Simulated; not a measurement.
Problem. Name a neutral molecule of C, Mg, S and H with HOMO energy (B3LYP/def2-TZVPP) between -6.60 and -6.30 eV and ideal-gas entropy at 298 K and 1 bar (rigid rotor, harmonic PBE0-D4/def2-TZVP) between 403 and 419 J/(mol·K) (PBE0-D4/def2-TZVP geometry).

Solution. `C[S][Mg][S]C` (-6.34 eV, 414 J/(mol·K)). Other molecules can fit too; these were computed, each in one conformer that needn't be the lowest.

B3LYP here is the variant with VWN-RPA as its local correlation; programs differ in this.

Wall-clock time of a run on this molecule: PBE0-D4/def2-TZVP vibrational analysis, 94 s. It ran on 4 threads of Intel Xeon 6975P-C. Shared host; development build.
